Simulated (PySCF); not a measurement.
Field gradients from PBE0/pcSseg-1 densities (PySCF, non-relativistic) at PBE0-D3(BJ)/def2-SVP geometries, isolated species, one conformer each; χzz is the principal value of largest magnitude, with Q(17O) = −0.0256 b. A larger basis could move these couplings by a tenth or more.

These 17O couplings (χzz in MHz, η) are listed in rising order: (-12.11, 0.74); (-9.032, 0.27); (-8.306, 0.22). Assign them to: the boron-bound oxygen of `CBOC`; the ether oxygen of `C[NH2+]COC`; the boron-bound oxygen of `OB(O)c1ccccc1`.

-12.11 MHz, η 0.74: the ether oxygen of `C[NH2+]COC`; -9.032 MHz, η 0.27: the boron-bound oxygen of `CBOC`; -8.306 MHz, η 0.22: the boron-bound oxygen of `OB(O)c1ccccc1`.

All sites together:

```
nucleus                                     site  Vzz (au)     η  χzz (MHz)
    17O           the boron-bound oxygen of CBOC     1.502  0.27     -9.032
    17O           the ether oxygen of C[NH2+]COC     2.014  0.74     -12.11
    17O  the boron-bound oxygen of OB(O)c1ccccc1     1.381  0.22     -8.306
```

Time and hardware: 3 timed runs behind this (PBE0/pcSseg-1 NMR shielding; inputs of 11 to 16 atoms) took 5.1 to 23 s of wall time each, on one thread (processor not recorded).
